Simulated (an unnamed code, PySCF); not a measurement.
C2H3BF2O, SMILES CC(=O)B(F)F.

The structure is a stationary point at ωB97X-D3(BJ)/def2-SVP. The structure was generated by enumeration, and PubChem lists no compound with its InChIKey, so it may never have been made. The values are those of a single conformer.

Vertical ionisation energy (IE) and electron affinity (EA) in eV. Rows of orbital energies are one-electron estimates. Where ΔSCF, EOM or ADC give a negative EA the extra electron is unbound and the value depends on the basis.

| level | IE | EA |
|---|---|---|
| −ε(HOMO), −ε(LUMO), ωB97X/def2-TZVP (PySCF) | 10.03 | -0.02 |
| −ε(HOMO), −ε(LUMO), PBE/def2-TZVP (PySCF) | 5.91 | 3.38 |
| ΔSCF, PBE0/def2-TZVPD (unnamed code), final states of multiplicity 2 and 2 | ? | ? |
| ΔSCF, PBE/def2-TZVPD (unnamed code), final states of multiplicity 2 and 2 | 9.72 | 0.31 |

Complete the blanks. (The exact figures need the calculation; the answer reports its results.)


- ΔSCF, PBE0/def2-TZVPD (unnamed code), final states of multiplicity 2 and 2, IE: 9.93
- ΔSCF, PBE0/def2-TZVPD (unnamed code), final states of multiplicity 2 and 2, EA: 0.30

What vertical singlet–triplet gap does ΔSCF give with PBE0/def2-TZVPD (unnamed code) and with PBE/def2-TZVPD (unnamed code)? (An estimate is asked for; the answer gives what the named calculation found.)

2.33 and 2.29 eV (triplet above singlet where positive).
